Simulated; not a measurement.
Reaction (formal exchange of groups at a B–F bond): `CB(N)F` + `OBCl` → `CB(N)B(O)Cl` + H–F

Gas-phase electronic energies from the program, PBE0-D4/def2-TZVP geometries. CCSD(T)/CBS is the MP2 limit (def2-TZVPP, def2-QZVPP) plus CCSD(T) − MP2 in def2-TZVPP, frozen cores. This one scheme is used for every species. Functionals use def2-TZVPP. B3LYP here is the variant with VWN-RPA as its local correlation; programs differ in this. Each species was taken in one conformer, which may not be the lowest.

```json
{"level": "revPBE-D4", "ΔE (kcal/mol)": "34.1", "difference from CCSD(T)/CBS": "-2.2"}
{"level": "r2SCANh-D4", "ΔE (kcal/mol)": "39.1", "difference from CCSD(T)/CBS": "2.8"}
{"level": "BHLYP-D4", "ΔE (kcal/mol)": "40.7", "difference from CCSD(T)/CBS": "4.4"}
{"level": "ωB97X-V", "ΔE (kcal/mol)": "38.5", "difference from CCSD(T)/CBS": "2.2"}
{"level": "ωB97M-V", "ΔE (kcal/mol)": "39.0", "difference from CCSD(T)/CBS": "2.7"}
{"level": "B2PLYP", "ΔE (kcal/mol)": "40.1", "difference from CCSD(T)/CBS": "3.8"}
{"level": "PBE", "ΔE (kcal/mol)": "36.9", "difference from CCSD(T)/CBS": "0.6"}
{"level": "BLYP", "ΔE (kcal/mol)": "40.7", "difference from CCSD(T)/CBS": "4.4"}
{"level": "B3LYP", "ΔE (kcal/mol)": "41.2", "difference from CCSD(T)/CBS": "4.9"}
{"level": "LC-ωPBE", "ΔE (kcal/mol)": "38.8", "difference from CCSD(T)/CBS": "2.5"}
{"level": "HF/def2-SVP", "ΔE (kcal/mol)": "47.8", "difference from CCSD(T)/CBS": "11.5"}
{"level": "CCSD(T)/def2-SVP", "ΔE (kcal/mol)": "41.5", "difference from CCSD(T)/CBS": "5.2"}
{"level": "SCS-MP2/def2-TZVPP", "ΔE (kcal/mol)": "38.7", "difference from CCSD(T)/CBS": "2.4"}
{"level": "CCSD/def2-TZVPP", "ΔE (kcal/mol)": "38.4", "difference from CCSD(T)/CBS": "2.1"}
{"level": "CCSD(T)/def2-TZVPP", "ΔE (kcal/mol)": "37.3", "difference from CCSD(T)/CBS": "1.0"}
{"level": "CCSD/CBS(def2)", "ΔE (kcal/mol)": "37.5", "difference from CCSD(T)/CBS": "1.2"}
{"level": "CCSD(T)/CBS", "ΔE (kcal/mol)": "36.3", "difference from CCSD(T)/CBS": "0"}
```

Largest T1 diagnostic among the species: 0.013.

At CCSD(T), def2-SVP lies +5.2 kcal/mol from the extrapolated value and def2-TZVPP +1.0 kcal/mol. In def2-TZVPP, CCSD(T) changes the Hartree–Fock value by −8.9 kcal/mol (the triples alone add −1.2 kcal/mol) and MP2 changes it by −8.8 kcal/mol.

CCSD(T)/CBS has its own doubt, a few kJ/mol and more with outer-core shells, so smaller differences from it don't rank the levels.

Wall times of runs on species here (2 to 12 atoms): revPBE-D4/def2-TZVPP single point (4 runs), 0.15 to 2.7 s each on 2 to 4 threads; BHLYP-D4/def2-TZVPP single point (4 runs), 0.2 to 3.8 s each on 2 to 4 threads; LC-wPBE/def2-TZVPP single point, 3.1 s on 4 threads; CCSD(T)/def2-TZVPP single point (4 runs), 0.25 s to 5.2 min each on 2 to 4 threads, plus one NVIDIA H100 GPU for one of the runs; PBE0-D4/def2-TZVP relaxation (4 runs), 0.76 to 34 s each on 2 to 4 threads; CCSD(T)/def2-QZVPP single point (2 runs), 0.75 s to 4.8 min each on 2 threads. The processor was AMD EPYC 7R13 (where recorded). Some hosts and some GPUs were shared, so the times are rough. The program was a development build.
